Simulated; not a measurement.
A nudged elastic band was laid between two geometries of C$_{2}$H$_{6}$Cl$_{2}$Ga (11 atoms, charge 0, multiplicity 2).

Theory: UKS PBE/def2-SVP.

```
movable images  : 7
climbing image  : yes
spring          : 5.0 eV/Å²
optimiser       : quadratic models (default)
start path      : straight line
force threshold : 0.03 eV/Å
iteration limit : 60
end points      : relaxed
```

First end point:

```xyz
11
Properties=species:S:1:pos:R:3
Ga 0.207 0.146 0.449
H 0.374 1.701 0.277
Cl 1.537 -1.218 -0.627
C -1.721 -0.158 -0.822
H -1.826 -1.230 -0.579
H -2.341 0.515 -0.202
C -1.442 0.227 -2.234
H -2.373 0.077 -2.837
H -1.167 1.295 -2.341
H -0.654 -0.401 -2.693
Cl -0.515 -0.675 2.340
```

Last end point:

```xyz
11
Properties=species:S:1:pos:R:3
Ga 0.176 0.742 -0.201
H 0.339 0.671 2.294
Cl 1.906 -0.287 -1.124
C -1.649 0.224 -0.973
H -1.951 -0.609 -0.303
H -2.333 1.075 -0.781
C -1.583 -0.184 -2.441
H -2.574 -0.546 -2.793
H -1.297 0.663 -3.098
H -0.850 -0.996 -2.614
Cl -0.104 -0.475 2.765
```

What changes between the two ends?

Bonds broken: Ga1–H2, Ga1–Cl11. Bonds formed: H2–Cl11. C2H6Cl2Ga becomes C2H5ClGa + ClH.

Give the energies along the band, and the barrier.

It converged. The highest image is number 6 of 0 to 8, 0.77 eV above the first end and 0.17 eV above the last; the last end lies 0.60 eV above the first. Another band between the same ends (7 images) ends at a top of the same energy, where a vibrational analysis finds 1 clearly imaginary mode.

| image | path coordinate (Å) | energy (eV) | Ga1–H2 (Å) | Ga1–Cl11 (Å) | H2–Cl11 (Å) |
| --- | --- | --- | --- | --- | --- |
| 0 | 0.00 | 0.00 | 1.57 | 2.18 | 3.27 |
| 1 | 0.51 | 0.01 | 1.57 | 2.18 | 3.27 |
| 2 | 1.03 | 0.02 | 1.57 | 2.19 | 3.26 |
| 3 | 1.54 | 0.12 | 1.58 | 2.19 | 3.05 |
| 4 | 2.06 | 0.44 | 1.65 | 2.24 | 2.60 |
| 5 | 2.57 | 0.59 | 1.73 | 2.34 | 2.07 |
| 6 | 3.09 | 0.77 | 1.77 | 2.61 | 1.61 |
| 7 | 3.85 | 0.61 | 2.28 | 3.16 | 1.33 |
| 8 | 4.62 | 0.60 | 2.50 | 3.22 | 1.32 |

What is the geometry of the highest image?


```xyz
11
Properties=species:S:1:pos:R:3
Ga 0.095 0.342 0.021
H 0.282 1.051 1.636
Cl 1.966 -0.473 -0.759
C -1.655 0.034 -0.888
H -2.027 -0.903 -0.419
H -2.335 0.848 -0.565
C -1.553 -0.080 -2.409
H -2.545 -0.313 -2.853
H -1.203 0.863 -2.876
H -0.854 -0.881 -2.722
Cl -0.092 -0.210 2.565
```

The band took 10 iterations and roughly 11 core-minutes.

Run time: 2.9 min on 4 threads of Arm Neoverse V2, on a shared host, peak memory 0.26 GiB.
